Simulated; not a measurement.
All-electron atom: Ts I in [Rn] 5f14 6d10 7s2 7p5 (a chosen configuration; the ground configuration is not known). All-electron calculation, scalar-relativistic Kohn-Sham, PBE, spin-polarised, spherical densities, finite nucleus; open shells are filled with parallel spins first (spin-orbit coupling, left out, can overturn this in heavy ions); Fermi nuclear charge, rms radius 6.13 fm (estimated from 0.836 A^(1/3) + 0.57 fm). Program: a radial shooting solver on a logarithmic mesh with Libxc functionals.

Normalised radial functions P(r) = r R(r), r in bohr:

```
   r/bohr * 6d down (the largest magnitude, 1.01, reaches the edge; | marks zero)
0.0008086                             *
0.0009489                             *
 0.001114                             *
 0.001307                             *
 0.001533                             *
   0.0018                             *
 0.002095                             *
 0.002458                             *
 0.002885                             *
 0.003386                             *
 0.003973                             *
 0.004662                             *
 0.005428                             *
  0.00637                             *
 0.007475                             *
 0.008772                             *
  0.01029                             *
  0.01208                             |*
  0.01418                             |*
   0.0165                             |*
  0.01937                             | *
  0.02273                             | *
  0.02667                             |  *
   0.0313                             |   *
  0.03673                             |    *
  0.04276                             |     *
  0.05018                             |      *
  0.05888                             |      *
   0.0691                             |      *
  0.08109                             |     *
  0.09516                             |  *
   0.1108                             *
     0.13                         *   |
   0.1526                     *       |
    0.179                   *         |
   0.2101                    *        |
   0.2465                        *    |
    0.287                             |*
   0.3368                             |       *
   0.3953                             |            *
   0.4638                             |             *
   0.5443                             |         *
   0.6388                             |*
   0.7496                   *         |
   0.8727          *                  |
    1.024    *                        |
    1.202  *                          |
     1.41    *                        |
    1.655         *                   |
    1.942               *             |
    2.261                    *        |
    2.653                        *    |
    3.114                          *  |
    3.654                            *|
    4.288                             *
    5.032                             *
    5.858                             *
    6.874                             *
    8.067                             *
    9.467                             *
```

6d down: eigenvalue -31.116 eV, 3 radial nodes at r = 0.112, 0.281, 0.645 bohr, <r> = 1.35 bohr, 90 % of the charge inside 1.96 bohr.

Time and hardware: the calculation behind this took 0.51 s of wall time on one thread of Arm Neoverse N1. The host was shared with other jobs, which can slow a run.
